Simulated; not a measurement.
All-electron atom: the meitnerium ion Mt97+ in [Ne] 3s2.

Method: Dirac Kohn-Sham, PBEsol, spin-unpolarised, spherical densities, finite nucleus; Fermi nuclear charge, rms radius 6.02 fm (estimated from 0.836 A^(1/3) + 0.57 fm); computed with a radial shooting solver on a logarithmic mesh with Libxc functionals.

Energy parts (eV):
part                       energy
total                  -785457.28
kinetic                1199566.54
electron-nucleus      -2023380.15
Hartree                  45398.65
exchange-correlation     -7042.31

Orbitals (lengths in bohr, moments of r in powers of bohr; <r^-3> diverges for s and p1/2):
\begin{tabular}{lrrrrr}
orbital & occ. & eigenvalue (eV) & <r^-3> & <r^2> & <r> \\ \hline
1s1/2 & 2 & -188929.0 & - & 0.0001550 & 0.01034 \\
2s1/2 & 2 & -46232.03 & - & 0.002166 & 0.04201 \\
2p1/2 & 2 & -45455.75 & - & 0.001405 & 0.03280 \\
2p3/2 & 4 & -35919.85 & 68940 & 0.002494 & 0.04525 \\
3s1/2 & 2 & -18637.54 & - & 0.01280 & 0.1051 \\
3p1/2 & 0 & -18357.30 & - & 0.01104 & 0.09661 \\
3p3/2 & 0 & -15687.64 & 22120 & 0.01550 & 0.1154 \\
3d3/2 & 0 & -15365.03 & 4138 & 0.01095 & 0.09714 \\
3d5/2 & 0 & -14847.69 & 2822 & 0.01205 & 0.1024 \\
4s1/2 & 0 & -9867.801 & - & 0.04513 & 0.1993 \\
\end{tabular}

The highest occupied level is 3s1/2 at -18637.5 eV. Summed over all electrons, <r^2> = 0.04304 bohr^2, which gives a Langevin (diamagnetic) susceptibility term of -0.0341 x 10^-6 cm^3/mol. For comparison, the ionisation energy in NIST's Atomic Spectra Database is 18700 eV (theoretical). In exact Kohn-Sham theory the highest level is minus the ionisation energy, but local and semilocal functionals leave it too shallow, through self-interaction and a potential that decays too fast; potentials with the right tail come closer. The electron density at the nucleus is 2.628e+07 e/bohr^3.

The run behind this took 0.08 s of wall time on one thread (processor not recorded).
